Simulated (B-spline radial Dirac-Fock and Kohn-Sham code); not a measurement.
## X-ray scattering factor of Am³⁶⁺

System: Am³⁶⁺, configuration [Kr] 4d10 4f13.

These are calculated numbers from a B-spline atomic structure program; the model is Dirac-Fock orbitals of the configuration average with a finite nucleus. f₀ is the Fourier transform of the spherical electron density, S the Waller-Hartree incoherent function, and s = sin θ/λ.

| s (Å⁻¹) | f₀ | S |
| --- | --- | --- |
| 0 | 59.000 | 0.000 |
| 0.08 | 58.809 | 0.134 |
| 0.1 | 58.702 | 0.209 |
| 0.12 | 58.572 | 0.300 |
| 0.15 | 58.333 | 0.466 |
| 0.18 | 58.043 | 0.668 |
| 0.23 | 57.450 | 1.079 |
| 0.28 | 56.724 | 1.578 |
| 0.35 | 55.500 | 2.412 |
| 0.44 | 53.607 | 3.682 |
| 0.54 | 51.153 | 5.296 |
| 0.68 | 47.270 | 7.784 |
| 0.84 | 42.495 | 10.754 |
| 1.04 | 36.543 | 14.388 |
| 1.3 | 29.629 | 18.713 |
| 1.61 | 23.320 | 23.221 |
| 2 | 18.307 | 28.138 |
| 2.49 | 14.943 | 33.419 |
| 3.1 | 12.394 | 38.605 |
| 3.85 | 9.731 | 43.078 |
| 4.78 | 7.166 | 46.788 |
| 5.94 | 5.436 | 49.929 |
| 7.39 | 4.443 | 52.527 |

f₀ starts at the number of electrons, 59, and has fallen to half at s ≈ 1.31 Å⁻¹. The sum of ⟨r²⟩ over the electrons is 4.054 bohr².
